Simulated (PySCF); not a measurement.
A side-by-side comparison of computed properties.

First species: CH10GeOSi2.
Cartesian coordinates in Å at the PBE0-D3(BJ)/def2-SVP level; atoms count from 1:
```
atom  x, y, z in Å
C1    -3.2560   -0.3023    0.1439
O2    -1.9291   -0.7146   -0.0373
Si3   -0.6321    0.3337    0.0214
Si4    1.3159   -0.9069   -0.3326
Ge5    3.1872    0.5686   -0.4521
H6    -3.4213    0.1315    1.1478
H7    -3.5638    0.4495   -0.6070
H8    -3.9154   -1.1771    0.0382
H9    -0.5763    1.0296    1.3506
H10   -0.7709    1.4001   -1.0258
H11    1.5198   -1.8764    0.7887
H12    1.2075   -1.6672   -1.6165
H13    3.3311    1.3619    0.8605
H14    4.4883   -0.2192   -0.6920
H15    3.0014    1.5717   -1.6063
```

Second species: CH₁₀GeOSi₂.
SMILES: `CO[Si@H]([SiH3])[GeH3]`

Levels: wB97X-D/def2-SVPD for dipole moment, HOMO energy, LUMO energy, HOMO–LUMO gap, static isotropic polarisability and electronic spatial extent ⟨r²⟩ about the centre of nuclear charge; TDDFT wB97X-D/def2-SVPD for lowest singlet excitation; TDA wB97X-D/def2-SVPD for lowest triplet excitation (Tamm–Dancoff); ΔSCF wB97X-D/def2-SVPD for vertical ionisation energy; PBE0-D3(BJ)/def2-SVP for rotational constant A and rotational constant C. Geometries: PBE0-D3(BJ)/def2-SVP. Each species is one conformer at its optimised geometry, gas phase, non-relativistic unless stated. Electronic properties by PySCF.

The conformers computed, where there is a choice (atom-mapped SMILES and torsion angles):
- `[CH3:1][O:2][SiH2:3][SiH2:4][GeH3:5]`: C1–O2–Si3–Si4 180°, O2–Si3–Si4–Ge5 175°
- `[CH3:1][O:2][Si@H:3]([SiH3:4])[GeH3:5]`: C1–O2–Si3–Si4 177°

```csv
property,column X,column Y
dipole moment,1.00 D,0.98 D
HOMO energy,-9.66 eV,-9.29 eV
LUMO energy,1.11 eV,1.18 eV
HOMO–LUMO gap,10.77 eV,10.47 eV
lowest singlet excitation,6.51 eV,5.98 eV
lowest triplet excitation (Tamm–Dancoff),5.81 eV,5.40 eV
static isotropic polarisability,110.6 au,110.2 au
vertical ionisation energy,9.76 eV,9.36 eV
electronic spatial extent ⟨r²⟩ about the centre of nuclear charge,1988 bohr²,1443 bohr²
rotational constant A,7.457 GHz,1.813 GHz
rotational constant C,0.527 GHz,0.787 GHz
```

Task: Which column belongs to which species?

Result: Column X is the first species and column Y the second. The first has 15 atoms and 84 electrons, the second 15 and 84.

Task: How does each property change from the first species to the second?

Result: dipole moment -0.02 D; HOMO energy +0.37 eV; LUMO energy +0.07 eV; HOMO–LUMO gap -0.30 eV; lowest singlet excitation -0.53 eV; lowest triplet excitation (Tamm–Dancoff) -0.41 eV; static isotropic polarisability -0.4 au; vertical ionisation energy -0.40 eV; electronic spatial extent ⟨r²⟩ about the centre of nuclear charge -545 bohr²; rotational constant A -5.644 GHz; rotational constant C +0.260 GHz.

On the first: In wavenumbers S1 is 52500 cm⁻¹ (1 eV = 8065.54 cm⁻¹). In atomic units the dipole is 0.39 e·bohr (1 au = 2.5417 D). Relativistic effects, spin–orbit coupling among them, are left out although an element past zinc is present.

On the second: A dipole of 0.98 D is allowed in C1, and pure rotational transitions are dipole-allowed. The vertical singlet–triplet gap S1 − T1 is 0.58 eV (TDDFT singlet less Tamm–Dancoff triplet; S1: HOMO→LUMO, weight 0.86; T1: HOMO→LUMO, weight 0.90). The calculation is non-relativistic and has no spin–orbit coupling, an omission that weighs most on germanium.

Wall times with 15 atoms in the input: PBE0-D3(BJ)/def2-SVP geometry optimisation (2 runs), 75 s to 2.1 min each; TDDFT wB97X-D/def2-SVPD (2 runs), 3.5 to 3.8 min each. They ran on one thread of Arm Neoverse N1 or Arm Neoverse V1. Each time covers all that its run computed. The hosts were shared, so the times are rough.
